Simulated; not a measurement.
A set of 12 reactions (substitution), with CCSD(T)/CBS values in kJ/mol:

```
                                                                                            reaction     ΔE
`C[N]([SiH2]Cl)[GeH2][Cl]` + `O[SiH](F)S[SiH2]Cl` → `CO[SiH](F)S[SiH2]Cl` + `Cl[SiH2][NH][GeH2][Cl]`   19.3
                                                         `COB(N)F` + `NB(F)F` → `CNB(F)F` + `NB(O)F`  -14.2
                                                                     `BC(B)C` + H–F → `BC(C)F` + BH₃  111.3
                                  `C[SiH](Cl)OC=S` + `[NH2][InH2]` → `S=C[NH][InH2]` + `C[SiH](O)Cl`  -74.7
                                                           `CO/C=C\[SeH]` + HCl → `CO/C=C/Cl` + H₂Se   30.2
                                                                  `BCC(B)C` + HCl → `BC(C)Cl` + `BC`   12.5
                                                                         `BOCO` + H–F → `BOCF` + H₂O    3.9
                                                    `Cl[CH2][GeH3]` + CH₃NH₂ → `CN[CH2][GeH3]` + HCl    1.1
                               `CO[SiH](C)N` + `O[SiH2]N[SiH3]` → `CN([SiH3])[SiH2]O` + `C[SiH](N)O`  -13.9
                                                    `N=C(Cl)[SeH]` + `C=C=N` → `C=C=NC(=N)Cl` + H₂Se   -2.2
                                                     `NC[CH2][GeH3]` + `SS` → `NCSS` + `[CH3][GeH3]`  -24.5
                                                            `CS[CH2][ZnH]` + H₂S → `CSCS` + `[ZnH2]`   35.0
```

Computed with an electronic-structure code on PBE0-D4/def2-TZVP structures; ΔE is electronic, products minus reactants. CBS: MP2 limit from def2 TZ/QZ plus the TZ coupled-cluster correction, frozen cores. This one scheme is used for every species. Double bonds are as drawn, so ΔE can hold a change between cis and trans. DFT in def2-TZVPP. Elements past krypton have def2 core potentials. For Ge, In, Se outer-core shells are correlated without core-valence functions, which leaves a few kJ/mol of doubt a bond. Scalar relativity is left out up to krypton. Each species was taken in one conformer, which may not be the lowest. Close contacts that the SMILES don't draw, and that count in the energies: Cl···B 2.13 Å in `BC(C)Cl`.

Question: Give the mean, mean absolute and largest difference (level minus CCSD(T)/CBS, kJ/mol) for: PBE-D4, r2SCAN-D4, ωB97X-V, ωB97M-V, B2PLYP, PBE, r2SCAN, HF/def2-TZVPP, MP2/def2-TZVPP, SCS-MP2/def2-TZVPP, CCSD/def2-TZVPP, MP2/def2-QZVPP, HF/CBS(def2), CCSD/CBS(def2). (Best estimate.)

Answer: Computed: 
```
             level   mean  mean absolute  largest
            PBE-D4   -2.1            2.5    -12.9
         r2SCAN-D4   -2.8            3.9    -11.3
           ωB97X-V   -3.5            5.3    -17.1
           ωB97M-V   -2.2            3.7     -9.6
            B2PLYP   -3.6            5.1    -14.3
               PBE   -3.0            3.9    -11.6
            r2SCAN   -3.1            4.4    -11.2
     HF/def2-TZVPP  -10.5           16.2    -47.6
    MP2/def2-TZVPP    1.6            3.8     10.0
SCS-MP2/def2-TZVPP   -1.0            1.9     -7.9
   CCSD/def2-TZVPP   -1.4            3.0     -9.1
    MP2/def2-QZVPP    2.0            4.1     10.3
      HF/CBS(def2)  -10.1           16.1    -46.3
    CCSD/CBS(def2)   -0.8            1.9     -5.0
```

The largest T1 diagnostic in the set is 0.018, for `S=C[NH][InH2]` (customary mark 0.02).

CCSD(T)/CBS is a level of theory with its own doubt, and the functionals carry their triple-zeta basis error, so these figures describe this set and don't rank the functionals.

Wall times of runs on species here (2 to 15 atoms): PBE-D4/def2-TZVPP single point (44 runs), 0.2 to 7 s each on 2 to 4 threads, plus one NVIDIA H100 GPU for 6 of the runs; r2SCAN-D4/def2-TZVPP single point (44 runs), 0.45 to 11 s each on 2 to 4 threads, plus one NVIDIA H100 GPU for 6 of the runs; wB97X-V/def2-TZVPP single point (44 runs), 0.4 to 17 s each on 2 to 4 threads, plus one NVIDIA H100 GPU for 6 of the runs; wB97M-V/def2-TZVPP single point (44 runs), 0.55 to 24 s each on 2 to 4 threads, plus one NVIDIA H100 GPU for 6 of the runs; PBE0-D4/def2-TZVP relaxation (44 runs), 0.6 s to 2.8 min each on 2 to 4 threads, plus one NVIDIA H100 GPU for 7 of the runs; PBE0-D4/def2-TZVP vibrational analysis (30 runs), 0.8 s to 4.3 min each on 2 to 4 threads. They ran on various AMD EPYC, Arm Neoverse and Intel Xeon processors (where recorded). Some hosts and some GPUs were shared with other jobs. The program was a development build.
